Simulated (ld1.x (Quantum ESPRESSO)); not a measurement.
## Configuration tests for At (TM semilocal)

ld1.x (Quantum ESPRESSO) 7.5 input, shortened:

```
&input
   title='At', zed=85., rel=1, dft='BP', iswitch=3,
   config='[Xe] 4f14 5d10 6s1 6p6'
 /
 &inputp
   pseudotype=1, tm=.true., lloc=0,
   nlcc=.true., rcore=0.90
 /
2
6P  2  1   6.00   0.00  2.00  2.00  0.0
6S  1  0   1.00   0.00  1.50  1.50  0.0
 &test
   configts(1)='6s1 6p6'
 /
```

Energies are relative to the spin-unpolarised reference configuration 6s1 6p6; without spin polarisation the order of configurations can differ from experiment. The frozen-core shift is the all-electron ΔE with the core orbitals held at their reference shape minus the fully relaxed ΔE.

| valence configuration | charge | ΔE all-electron (eV) | error AE − PS (meV) | frozen-core shift (meV) |
| --- | --- | --- | --- | --- |
| 6s2 6p5 | 0 | -12.891 | -24 | +17 |
| 6s2 6p4 | +1 | -2.275 | -25 | +9.1 |
| 6s2 6p3 | +2 | 16.580 | -35 | +21 |
| 6s2 6p2 | +3 | 44.383 | -79 | +91 |
| 6s2 6p1 | +4 | 81.690 | -195 | +277 |
| 6s1 6p5 | +1 | 11.282 | -7.2 | +11 |

(1) What are ΔE and the potential's error for 6s2 6p5.3?

Levels in the configuration 6s2 6p3:

```json
{"level": "6s", "all-electron (eV)": "-37.410", "pseudo (eV)": "-37.385"}
{"level": "6p", "all-electron (eV)": "-23.237", "pseudo (eV)": "-23.247"}
```

## Answers

(1) ΔE = -14.604 eV all-electron; the error (AE − PS) is -23 meV.

Time and hardware: the run behind this took 2.7 s on one thread (processor not recorded).
